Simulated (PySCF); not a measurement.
Match the calculated data to a structure.

All candidates are CH9ClO2Si3.

- NMR, other nuclei: isotropic shieldings of nuclei other than C and H, by class: 296 (1 O), 300 (1 O), 373 (1 Si), 388 (1 Si), 470 (1 Si), 977 (1 Cl) ppm [GIAO PBE0/pcSseg-1]
- UV, strongest line: among the 8 lowest singlet transitions: S2 at 6.54 eV (190 nm, f = 0.022) [TDDFT B3LYP/def2-SVPD]
- 1H NMR: chemical shifts (computed TMS as zero) by class: 5.69 (1 H), 5.67 (1 H), 4.83 (1 H), 3.57 (3 H), 2.85 (1 H), 2.73 (1 H), 2.44 (1 H) ppm [GIAO PBE0/pcSseg-1]
- Polarisability: 113.2 au [B3LYP/def2-SVPD]
- UV, first state: lowest singlet excitation: 6.14 eV (202 nm, f = 0.020) [TDDFT B3LYP/def2-SVPD]
- Triplet: lowest triplet excitation (Tamm–Dancoff): 5.67 eV [TDA B3LYP/def2-SVPD]
- Rotational structure: rotational constants A, B, C: 3.257, 0.473, 0.430 GHz [GFN2-xTB]
- 13C NMR: chemical shifts (computed TMS as zero) by class: 34.2 (1 C) ppm [GIAO PBE0/pcSseg-1]

Gas-phase values; electronic properties from PySCF, density fitting. Levels stand in brackets. One conformer (not necessarily the lowest) at the GFN2-xTB geometry, without solvent, vibrations or thermal averaging. Each NMR value is the plain mean over a class of atoms that symmetry, rotation or inversion makes alike.

Question: Which candidate is it?
A. `O[Si@@H](CCl)O[SiH2][SiH3]`
B. `C[Si@@H](O[SiH3])O[SiH2]Cl`
C. `CO[Si@H](Cl)O[SiH2][SiH3]`
D. `O[Si@@H]([SiH3])CO[SiH2]Cl`

Answer: A. It is `O[Si@@H](CCl)O[SiH2][SiH3]`. Numbering: `[OH:1][Si@@H:2]([CH2:3][Cl:4])[O:5][SiH2:6][SiH3:7]`. Its formula, CH9ClO2Si3, gives 0 degrees of unsaturation, so no ring and no π bond. The one carbon: sp3 C–Cl carbon [C3] (34.2 ppm). Hydrogen classes from least to most shielded: 1 H on an oxygen-bound silicon, Si6 (5.69 ppm), 1 H on an oxygen-bound silicon, Si6 (5.67 ppm), 1 H on an oxygen-bound silicon, Si2 (4.83 ppm), 3 H on an SiH3 silicon, Si7 (3.57 ppm, a mean of values up to 0.6 ppm apart in this geometry), 1 H on an sp3 C–Cl carbon, C3 (2.85 ppm), 1 H on an sp3 C–Cl carbon, C3 (2.73 ppm), 1 H on a silanol oxygen, O1 (2.44 ppm). The other shieldings belong to: 296 ppm, silanol oxygen [O1]; 300 ppm, siloxane oxygen [O5]; 373 ppm, oxygen-bound silicon [Si6]; 388 ppm, oxygen-bound silicon [Si2]; 470 ppm, SiH3 silicon [Si7]; 977 ppm, alkyl chlorine [Cl4]. S1 is mainly HOMO→LUMO (weight 0.90); the largest Löwdin shares of the orbital it empties are 0.31 on the alkyl chlorine, 0.17 on the sp3 C–Cl carbon, 0.12 on the siloxane oxygen and 0.10 on an oxygen-bound silicon, of the orbital it fills 0.29 on an oxygen-bound silicon, 0.20 on the SiH3 silicon and 0.07 on each of 2 atoms of one kind (Si–H hydrogen). The optimised geometry has point group C1 and is an asymmetric top.

The others, at the same levels:
- `CO[Si@H](Cl)O[SiH2][SiH3]` fails: its computed 13C shifts are 50.6 (1 C) ppm, 1H shifts are 5.72 (1 H), 5.58 (1 H), 4.90 (1 H), 3.82 (3 H), 3.49 (3 H) ppm and lowest singlet excitation is 6.53 eV (190 nm, f = 0.026) (against 6.14 eV).
- `O[Si@@H]([SiH3])CO[SiH2]Cl` fails: its computed 13C shifts are 66.1 (1 C) ppm, 1H shifts are 5.62 (1 H), 5.45 (1 H), 5.23 (1 H), 4.00 (1 H), 3.97 (1 H), 3.46 (1 H), 3.28 (3 H) ppm and strongest line among the 8 lowest singlet transitions is S4 at 6.83 eV (182 nm, f = 0.084) (against S2 at 6.54 eV).
- `C[Si@@H](O[SiH3])O[SiH2]Cl` fails: its computed 13C shifts are 2.6 (1 C) ppm, 1H shifts are 5.61 (1 H), 5.43 (1 H), 5.24 (3 H), 4.96 (1 H), 0.27 (3 H) ppm and lowest singlet excitation is 6.99 eV (177 nm, f = 0.000) (against 6.14 eV).

Each candidate is one conformer, not necessarily the lowest. The conformers computed, where there is a choice (atom-mapped SMILES and torsion angles):
- `[OH:1][Si@@H:2]([CH2:3][Cl:4])[O:5][SiH2:6][SiH3:7]`: O1–Si2–C3–Cl4 -57°, O1–Si2–O5–Si6 16°, Si2–O5–Si6–Si7 29°, H–O1–Si2–C3 49°
- `[CH3:1][O:2][Si@H:3]([Cl:4])[O:5][SiH2:6][SiH3:7]`: C1–O2–Si3–Cl4 -54°, O2–Si3–O5–Si6 22°, Si3–O5–Si6–Si7 -27°
- `[OH:1][Si@@H:2]([SiH3:3])[CH2:4][O:5][SiH2:6][Cl:7]`: O1–Si2–C4–O5 64°, Si2–C4–O5–Si6 -86°, C4–O5–Si6–Cl7 73°, H–O1–Si2–Si3 -173°
- `[CH3:1][Si@@H:2]([O:3][SiH3:4])[O:5][SiH2:6][Cl:7]`: C1–Si2–O3–Si4 118°, C1–Si2–O5–Si6 -93°, Si2–O5–Si6–Cl7 54°

Wall times with 16 atoms in the input: PBE0/pcSseg-1 NMR shielding (4 runs), 29 to 60 s each; TDDFT B3LYP/def2-SVPD (4 runs), 57 to 98 s each. They ran on one thread of various Arm Neoverse and Intel Xeon processors. The times give a sense of scale, and aren't a controlled comparison. The hosts were shared, so the times are rough.
